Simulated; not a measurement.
Saddle point of C3H9Al, closed shell (CH₅Al ([CH3][AlH2]) + C₂H₄ (C=C) → C₃H₉Al ([CH3][CH2][CH2][AlH2]); bonds formed: Al1–C5, C2–C6; bonds broken: Al1–C2), PBE0-D4/def2-TZVP structure:

Al1  (-0.908, -0.820, -0.304)
C2  (0.844, -0.754, 0.955)
H3  (-0.479, -1.971, -1.307)
H4  (-2.148, -0.877, 0.687)
C5  (-0.635, 1.043, -1.078)
C6  (0.370, 1.029, -0.067)
H7  (0.341, -1.618, 1.416)
H8  (1.165, -0.133, 1.785)
H9  (1.703, -1.121, 0.399)
H10  (-0.310, 0.993, -2.111)
H11  (-1.520, 1.640, -0.885)
H12  (1.416, 1.038, -0.348)
H13  (0.162, 1.551, 0.858)
(Å)

Energies are electronic, without zero-point energy. Barriers and step energies count from the start structure reached by relaxing down the imaginary mode; all methods use the PBE0-D4 structures, on which another method's saddle can fall below an end. Basis: def2-TZVPP, with def2-QZVPP for the basis limit; cores frozen in the correlated methods. B3LYP uses VWN-RPA correlation. Extrapolation: Hartree–Fock as exp(−7.88 √X), correlation as X^−2.97.

```
      method  barrier (eV)  step energy (eV)
       SPW92             ?            -0.649
      PBE-D4         0.894            -0.483
     BLYP-D4         1.081            -0.358
   r2SCAN-D4         0.935            -0.463
      B97M-V             ?            -0.516
     PBE0-D4         0.984            -0.584
    B3LYP-D4         1.140            -0.451
  r2SCAN0-D4         1.014            -0.552
    BHLYP-D4             ?            -0.538
CAM-B3LYP-D4         1.177            -0.545
     wB97X-V         1.131            -0.600
     wB97M-V         1.142            -0.497
      B2PLYP         1.148            -0.499
    PBE-QIDH         1.055            -0.646
  RPA on PBE         1.098            -0.538
          HF         1.615            -0.510
         MP2         1.122            -0.582
        CCSD         1.259            -0.539
     CCSD(T)         1.173            -0.502
```

(1) Fill in the withheld barriers. (To be estimated.)

The T1 diagnostic stays at or below 0.015.

Results:

(1) The calculation gives: SPW92 0.695; B97M-V 1.050; BHLYP-D4 1.266 eV. Each is the energy of the saddle less that of the start structure, by the same method.

For comparison, the barrier by CCSD(T) at an estimated basis limit (MP2 extrapolated from triple and quadruple zeta, plus CCSD(T) − MP2 in triple zeta) is 1.172 eV.

Labels in which every atom is bracketed show which atoms are joined, not bond orders.

For scale, one of the runs: CCSD(T)/def2-TZVPP, 261 basis functions, launched by `dft run in.yaml --threads 4 --pin off --events-out ev --progress --plain --max-ram 9574MiB`. The run took 120 s on 4 CPU threads of an Arm Neoverse V2 (shared host), with 6.1 GiB of host memory at its peak.
